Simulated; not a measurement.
Reactions of C$_{2}$H$_{6}$ClFOSSi, SMILES `CO[Si](F)(Cl)SC`.

Gas-phase electronic energies from the program, PBE0-D4/def2-TZVP geometries. CCSD(T)/CBS adds triple-zeta CCSD(T) − MP2 to the extrapolated MP2 energy (def2 sets, frozen cores). This one scheme is used for every species. DFT in def2-TZVPP. B3LYP here is the variant with VWN-RPA as its local correlation; programs differ in this. For Ge, Se outer-core shells are correlated without core-valence functions, which leaves a few kJ/mol of doubt a bond. Scalar relativity is left out up to krypton. Each species was taken in one conformer, which may not be the lowest.

| reaction | CCSD(T)/CBS(def2) (kJ/mol) |
| --- | --- |
| `CO[Si](F)(Cl)SC` + `CN[SiH3]` → `CN[Si](F)(Cl)OC` + `CS[SiH3]` | -25 |
| `CO[Si](F)(Cl)SC` + `[OH][Ge][SH]` → `CO[Si](F)(S)Cl` + `C[S][Ge][OH]` | ? |
| `CO[Si](F)(Cl)SC` + `C=C=CF` → `CS[Si](F)(F)Cl` + `C=C=COC` | ? |
| `CO[Si](F)(Cl)SC` + `C=C=CS` → `C=C=C(C)S` + `CO[Si](F)(S)Cl` | -26 |
| `CO[Si](F)(Cl)SC` + `[SiH3][SeH]` → `CO[Si](F)(Cl)[SeH]` + `CS[SiH3]` | 7 |
| `CO[Si](F)(Cl)SC` + `[SiH3][NH][GeH3]` → `CS[SiH](F)Cl` + `CO[SiH2][NH][GeH3]` | ? |
| `CO[Si](F)(Cl)SC` + `BO[SiH2]N` → `CO[Si](N)(F)Cl` + `BO[SiH2]SC` | -11 |
| `CO[Si](F)(Cl)SC` + `C[SiH](C)[AlH2]` → `CO[SiH](F)SC` + `C[SiH](C)[AlH][Cl]` | -75 |
| `CO[Si](F)(Cl)SC` + `COCCCl` → `CS[Si](F)(Cl)Cl` + `COCCOC` | 26 |
| `CO[Si](F)(Cl)SC` + `O[Si](F)(F)[SiH3]` → `CO[Si](F)(F)SC` + `O[Si](F)([SiH3])Cl` | -2 |

Fill in the missing values. (Best estimate.)

The calculation gave: `CO[Si](F)(Cl)SC` + `[OH][Ge][SH]` → `CO[Si](F)(S)Cl` + `C[S][Ge][OH]`: -0.2 kJ/mol; `CO[Si](F)(Cl)SC` + `C=C=CF` → `CS[Si](F)(F)Cl` + `C=C=COC`: -70.1 kJ/mol; `CO[Si](F)(Cl)SC` + `[SiH3][NH][GeH3]` → `CS[SiH](F)Cl` + `CO[SiH2][NH][GeH3]`: +2.5 kJ/mol.

Largest T1 diagnostic: 0.015, for `[OH][Ge][SH]`.

Wall times of runs on species here (5 to 16 atoms): PBE0-D4/def2-TZVPP single point (29 runs), 1.2 to 15 s each on 2 to 4 threads, plus one NVIDIA H100 GPU for 8 of the runs; PBE0-D4/def2-TZVP vibrational analysis (16 runs), 33 s to 3.6 min each on 2 to 4 threads, plus one NVIDIA H100 GPU for 2 of the runs. They ran on various AMD EPYC, Arm Neoverse and Intel Xeon processors (where recorded). Some hosts and some GPUs were shared with other jobs. The program was a development build.
